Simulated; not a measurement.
The numbers below are computed, except where a source is named.
Valence configurations of Bh I (all share [Rn]). Level of theory: scalar-relativistic Kohn-Sham, r2SCAN, spin-polarised, spherical densities, finite nucleus; open shells are filled with parallel spins first (spin-orbit coupling, left out, can overturn this in heavy ions); meta-GGA in the generalised Kohn-Sham scheme; Fermi nuclear charge, rms radius 5.97 fm (estimated from 0.836 A^(1/3) + 0.57 fm) (a radial shooting solver on a logarithmic mesh with Libxc functionals). Energies are relative to 5f14 6d5 7s2; eigenvalues in eV for spin up.

valence               E (eV)  moment (Bohr magnetons)    e(5f)   e(6d)   e(7p)    e(7s)
5f14 6d5 7s2           0.000                        5  -36.626  -5.704       -   -8.481
5f14 6d5.5 7s1.5       1.781                        5  -35.992  -5.297       -   -8.354
5f14 6d5 7s1.5 7p0.5   2.146                        6  -37.641  -6.686  -1.859   -9.428
5f14 6d4.5 7s2 7p0.5   2.442                        5  -38.550  -7.032  -1.866   -9.490
5f14 6d6 7s1           3.350                        5  -35.377  -4.918       -   -8.230
5f14 6d5 7s1 7p1       3.727                        7  -38.472  -7.503  -2.440  -10.188
5f14 6d4 7s2 7p1       5.171                        5  -40.426  -8.272  -2.527  -10.422
5f14 6d4 7s1 7p2       9.415                        7  -42.060  -9.851  -3.536  -11.909
5f14 6d5 7p2          11.539                        7  -40.414  -9.006  -3.329        -
5f13 6d5 7s2 7p1      38.741                        7  -46.637  -9.634  -2.550  -10.911

NIST lists [Rn] 5f14 6d5 7s2 as the ground configuration; this level of theory agrees among the configurations tried. The energies are those of spherical high-spin densities, not of single terms.

Run times: 10 timed runs behind this needed 0.42 to 0.47 s of wall time each (median 0.45 s), on one thread (processor not recorded).
